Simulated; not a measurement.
Consider the formal exchange of groups at the Si–C bond: `C=CC[SiH2]F` + `[SbH2][I]` → `F[SiH2][SbH2]` + `C=CCI`.

Calculated with an electronic-structure code (gas phase, PBE0-D4/def2-TZVP geometries, no zero-point term in ΔE). CCSD(T)/CBS adds triple-zeta CCSD(T) − MP2 to the extrapolated MP2 energy (def2 sets, frozen cores). def2 core potentials past Kr. For I, Sb outer-core shells are correlated without core-valence functions, which leaves a few kJ/mol of doubt a bond. Each species was taken in one conformer, which may not be the lowest.

`C=CC[SiH2]F`:

```xyz
12

C     1.787   -0.551   -0.664
C     0.651   -0.903   -0.074
C    -0.121   -0.056    0.882
Si   -1.452    0.834   -0.084
F    -2.451    1.591    0.917
H     2.276   -1.203   -1.379
H     2.272    0.396   -0.448
H     0.204   -1.861   -0.330
H     0.520    0.689    1.363
H    -0.587   -0.658    1.667
H    -2.256   -0.131   -0.876
H    -0.843    1.852   -0.973
```

`[SbH2][I]`:

Z-matrix (Å, degrees):
```
Sb
I 1 2.724
H 1 1.711 2 94.0
H 1 1.711 2 94.0 3 90.7
```

`F[SiH2][SbH2]`:

```xyz
7

F     1.039   -1.335   -1.442
Si    0.695   -0.007   -0.607
Sb   -1.682   -0.225    0.345
H     1.742    0.146    0.434
H     0.754    1.145   -1.545
H    -1.087   -1.026    1.731
H    -1.461    1.302    1.085
```

`C=CCI`:

```xyz
9

C     0.233    0.101    1.422
C     0.184   -0.491    0.235
C    -0.459    0.107   -0.950
I     1.006    0.574   -2.474
H    -0.193    1.087    1.580
H     0.700   -0.379    2.273
H     0.629   -1.473    0.099
H    -0.958    1.048   -0.731
H    -1.141   -0.574   -1.454
```

| species | CCSD(T)/CBS(def2) energy (Eh) |
| --- | --- |
| `C=CC[SiH2]F` | -507.28845 |
| `[SbH2][I]` | -538.67582 |
| `F[SiH2][SbH2]` | -631.33896 |
| `C=CCI` | -414.58546 |

(1) Work out ΔE.

Largest T1 diagnostic among the species: 0.013.

## Answers

(1) ΔE = (-631.33896) + (-414.58546) − (-507.28845) − (-538.67582) = 0.03985 Eh = +104.6 kJ/mol.

From PBE to PBE0 (25 % exact exchange), in def2-TZVPP and without D4, ΔE moves by +6.9 kJ/mol. In def2-TZVPP, CCSD(T) changes the Hartree–Fock value by −23.8 kJ/mol (the triples alone add −3.7 kJ/mol) and MP2 changes it by −21.1 kJ/mol.

Wall times of runs on species here (4 to 12 atoms): PBE0-D4/def2-TZVPP single point (4 runs), 1.7 to 4.6 s each on 2 threads; PBE0-D4/def2-TZVP relaxation (4 runs), 7.5 to 25 s each on 2 threads, plus one NVIDIA H100 GPU for 2 of the runs; CCSD(T)/def2-TZVPP single point (4 runs), 2.2 to 69 s each on 2 threads, plus one NVIDIA H100 GPU for 2 of the runs; PBE0-D4/def2-TZVP vibrational analysis (3 runs), 22 to 88 s each on 2 threads, plus one NVIDIA H100 GPU for one of the runs. They ran on AMD EPYC 7R13 or Arm Neoverse V1. The hosts and some GPUs were shared with other jobs. The program was a development build.
